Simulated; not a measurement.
Valence configurations of U+ (all share [Rn]). All-electron calculation, Dirac Kohn-Sham, PBE, spin-unpolarised, spherical densities, finite nucleus; open shells fill j = l - 1/2 first; Fermi nuclear charge, rms radius 5.8571 fm. Program: a radial shooting solver on a logarithmic mesh with Libxc functionals. Energies are relative to 5f3 7s2; eigenvalues in eV.

valence	E (eV)	e(5f5/2)	e(6d3/2)	e(7p1/2)	e(7s1/2)
5f3 7s2	0.000	-10.836	-	-	-9.883
5f4 7s1	0.582	-6.686	-	-	-8.660
5f3 6d1 7s1	0.967	-9.412	-8.109	-	-9.204
5f2 6d1 7s2	2.856	-14.093	-10.127	-	-10.414
5f3 7s1 7p1	3.400	-11.758	-	-6.989	-10.414
5f5	3.617	-3.809	-	-	-
5f3 7p2	6.847	-12.648	-	-7.434	-
5f1 6d2 7s2	8.009	-17.574	-11.201	-	-10.881
5f2 6d1 7p2	10.146	-15.887	-11.490	-7.723	-
5f0.5 6d2 7s2 7p0.5	13.880	-20.723	-12.652	-7.703	-11.717

NIST lists [Rn] 5f3 7s2 as the ground configuration; this level of theory agrees among the configurations tried. The energies are those of spherical spin-averaged densities, not of single terms.

Run times: 10 timed runs behind this needed 0.27 to 0.3 s of wall time each (median 0.28 s), on one thread (processor not recorded).
